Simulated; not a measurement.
MoCp(NO)2(CN) (C₆H₅MoN₃O₂), 17 atoms. Hardware: 2 threads of AMD EPYC 7R13 on a shared host and a share (18 GiB) of an NVIDIA H100 80GB HBM3.

In the def2 sets Mo takes a core potential; there is no spin–orbit coupling. Correlated methods freeze 11 core orbitals; core or outer-core shells of Mo are correlated, in sets that lack core-valence functions. Single mean-field runs in def2-TZVP are fitted with def2-universal-jkfit.

(1) How many basis functions does each of these runs have, and roughly what does it cost? CAM-B3LYP-D4/def2-TZVP, charge 1 doublet at the geometry of the charge 0 singlet, energy, from earlier orbitals; PBE-D4/def2-TZVP, charge -1 doublet at the geometry of the charge 0 singlet, energy, from earlier orbitals; CCSD(T)/def2-TZVP, charge 0 singlet, energy, from earlier orbitals; PBE0-D4/def2-TZVP, charge -1 doublet at the geometry of the charge 0 singlet, energy; RPA@PBE/def2-TZVP, charge 0 singlet, energy, from earlier orbitals; BLYP-D4/def2-TZVP, charge 0 triplet, energy, from earlier orbitals; PBE-D4/def2-TZVP, charge 0 triplet, energy, from earlier orbitals; PBE-D4/def2-SVP, charge 0 triplet, relaxation, 5 steps; PBE-D4/def2-SVP, charge 0 singlet, relaxation, 7 steps; CAM-B3LYP-D4/def2-TZVP, charge 0 singlet, energy, from earlier orbitals; PBE-D4/def2-TZVP, charge 1 doublet at the geometry of the charge 0 singlet, energy, from earlier orbitals; r2SCAN-D4/def2-TZVP, charge -1 doublet at the geometry of the charge 0 singlet, energy, from earlier orbitals.

Answers

(1) Other jobs shared the machine, so times can vary by a factor of up to 3.

| run | functions | fitting or Cholesky vectors | wall time | peak host memory (GiB) |
| --- | --- | --- | --- | --- |
| CAM-B3LYP-D4/def2-TZVP, charge 0 singlet, energy, from earlier orbitals | 411 | 1180 | 3.5 s | 0.85 |
| PBE-D4/def2-TZVP, charge -1 doublet at the geometry of the charge 0 singlet, energy, from earlier orbitals | 411 | 1180 | 4.5 s | 0.92 |
| BLYP-D4/def2-TZVP, charge 0 triplet, energy, from earlier orbitals | 411 | 1180 | 4.8 s | 0.98 |
| PBE-D4/def2-TZVP, charge 0 triplet, energy, from earlier orbitals | 411 | 1180 | 5.5 s | 0.93 |
| r2SCAN-D4/def2-TZVP, charge -1 doublet at the geometry of the charge 0 singlet, energy, from earlier orbitals | 411 | 1180 | 5.5 s | 1.1 |
| CAM-B3LYP-D4/def2-TZVP, charge 1 doublet at the geometry of the charge 0 singlet, energy, from earlier orbitals | 411 | 1180 | 5.5 s | 0.94 |
| PBE0-D4/def2-TZVP, charge -1 doublet at the geometry of the charge 0 singlet, energy | 411 | 1180 | 6 s | 0.96 |
| RPA@PBE/def2-TZVP, charge 0 singlet, energy, from earlier orbitals | 411 | 2811 | 6.5 s | 2.2 |
| PBE-D4/def2-TZVP, charge 1 doublet at the geometry of the charge 0 singlet, energy, from earlier orbitals | 411 | 1180 | 7 s | 0.98 |
| PBE-D4/def2-SVP, charge 0 singlet, relaxation, 7 steps | 210 | 2343 | 18 s | 0.89 |
| PBE-D4/def2-SVP, charge 0 triplet, relaxation, 5 steps | 210 | 2343 | 19 s | 0.9 |
| CCSD(T)/def2-TZVP, charge 0 singlet, energy, from earlier orbitals | 411 | 2811 | 2.6 min | 3.8 |
